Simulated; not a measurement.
System: 2,2-difluorooxete, C3H2F2O (charge 0, singlet). 
Coordinates optimised at B3LYP-D3(BJ)/def2-TZVP:
SMILES: FC1(C=CO1)F
```xyz
8

F     -1.2427     0.4578    -0.8436
C     -0.3406     0.0812     0.0691
F     -1.0124    -0.2870     1.1654
C      0.9102     0.9143     0.2346
C      1.5609    -0.1447    -0.2326
O      0.4777    -1.0108    -0.4295
H      1.1268     1.9077     0.5781
H      2.5640    -0.4637    -0.4658
```

Quantity: atomisation energy (electronic, to ground-state atoms); the coupled-cluster value holds the core correlation from cc-pwCVTZ, in kJ/mol. Correlated levels leave the core frozen unless marked. UHF or UKS for open shells. Spin-orbit coupling is left out. Non-relativistic. Basis-set limits of correlation are two-point, X^-3; Hartree-Fock from the larger set. The bracket is a focal-point correction in the basis named.

Level to compare with: RI-MP2/CBS(aug-cc-pVTZ,aug-cc-pVQZ)+[CCSD(T)-MP2]/aug-cc-pVTZ plus the core term, 3483.3 kJ/mol. It is a level with limits of its own, and the differences hold the functionals' basis error too.

### Question
Rank these functionals by how close they come to RI-MP2/CBS(aug-cc-pVTZ,aug-cc-pVQZ)+[CCSD(T)-MP2]/aug-cc-pVTZ, closest first: revPBE/def2-TZVPD; wB97M-V/def2-TZVPD; r2SCANh/def2-TZVPD.

### Answer
wB97M-V/def2-TZVPD (range-separated hybrid meta-GGA with VV10, 3485.2 kJ/mol, difference 1.9), revPBE/def2-TZVPD (GGA, 3465.4 kJ/mol, difference -17.9), r2SCANh/def2-TZVPD (hybrid meta-GGA, 3449.4 kJ/mol, difference -33.9)
